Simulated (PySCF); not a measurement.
## PSI, singlet: molecular constants

These are results of PBE0/[P def2-TZVP, S def2-TZVP, I def2-TZVP with ECP28], scalar-relativistic core potentials, density fitting, no spin–orbit coupling, PySCF, not measurements.

The structure is a minimum.

Coordinates in bohr (charge 0 multiplicity 1):
```
P    -2.0895    0.0000   -2.0981
S    -5.0272    0.0000   -0.0436
I     1.7773    0.0000    0.5228
```

| Item | Value |
| --- | --- |
| Point group | Cs |
| Bond lengths | P–I 2.472 Å, P–S 1.897 Å |
| Bond angles | I–P–S 110.9° |
| Highest occupied level | -7.31 eV |
| Principal quadrupole moments (Buckingham, traceless) about the centre of mass | -2.15, 0.97, 1.18 D Å |
| Entropy at 298.15 K and 1 bar | 304.3 J/(mol K) |
| Dipole moment | 0.54 D |
| Heat capacity Cp at 298.15 K | 51.0 J/(mol K) |
| Rotational symmetry number | 1 |
| Atomisation energy without zero-point energy | 662 kJ/mol |
| Enthalpy at 298.15 K above 0 K | 12.82 kJ/mol |
| Principal polarisabilities | 44.5, 60.9, 121.3 bohr³ |
| Lowest empty level | -3.74 eV |
| Zero-point energy | 7.4 kJ/mol |
| Rotational constants | 0.52, 0.04302, 0.03973 cm⁻¹ |

Harmonic modes (masses in u: P 30.974, S 31.972, I 126.904):
| symmetry | ω (cm⁻¹) | IR (km/mol) | μ (u) |
| --- | --- | --- | --- |
| a' | 159 | 2.1 | 38.56 |
| a' | 332 | 70.6 | 34.68 |
| a' | 743 | 110 | 31.46 |

Charges (e):
| atom | Mulliken | Löwdin | polar tensor | Mayer order to P1 |
| --- | --- | --- | --- | --- |
| P1 | 0.24 | -0.07 | 0.83 | – |
| S2 | -0.16 | 0.06 | -0.38 | 2.16 |
| I3 | -0.08 | 0.00 | -0.45 | 1.14 |

Mulliken populations on P1: s 5.82, p 8.63, d 0.30, f 0.02.

Outer orbital energies (eV). occupied: -19.69, -15.19, -10.91, -9.98, -9.78, -8.00, -7.76, -7.31; empty: -3.74, -1.84, 0.60, 3.63.

Counting electrons, phosphorus keeps 2 of its valence electrons outside its bonds, so the VSEPR class is AX2E1 and the expected shape is bent; with unlike ligands the computed point group is Cs.

This need not be the most stable arrangement of these atoms.

The final relaxation and frequency run took roughly 2 core-minutes on a shared host.
